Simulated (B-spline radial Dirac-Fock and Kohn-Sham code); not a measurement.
Am⁶⁸⁺: eigenvalues, ΔSCF and the reference

System: Am⁶⁸⁺, configuration 1s2 2s2 2p6 3s2 3p6 3d9.

The density-functional columns are spherical, spin-unpolarised Dirac-Kohn-Sham results without Breit or QED terms: −ε is minus the orbital energy of the initial state and ΔSCF the difference of two total energies. The reference in the last column comes from Dirac-Fock (average of configuration) total-energy differences with a finite nucleus, the Breit interaction including its frequency dependence, and self-energy and vacuum-polarisation corrections. All numbers are from a radial finite-basis atomic code, in eV; a selection of levels is shown. The Kohn-Sham columns are given as differences from the reference. For the 1s level of heavy atoms much of the gap between ΔSCF and the reference is the Breit and QED part, -821.6 eV here; for other levels the error of the functional can be larger.

| level | LDA −ε − DF | LDA ΔSCF − DF | Dirac-Fock |
| --- | --- | --- | --- |
| K (1s) | -36.7 | +825.9 | 129736.7 |
| L1 (2s) | -216.3 | -13.0 | 28441.5 |
| L2 (2p1/2) | -136.4 | +118.5 | 27610.3 |
| L3 (2p3/2) | -184.3 | +19.3 | 23135.9 |
| M1 (3s) | -128.4 | -44.2 | 10442.1 |
| M2 (3p1/2) | -98.7 | -8.7 | 10081.4 |
| M3 (3p3/2) | -101.8 | -22.0 | 8970.3 |
| M4,5 (3d) | -83.7 | +7.0 | 8313.5 |

Values without a named source are computed, but for edge energies of neutral atoms, which are taken from tables.
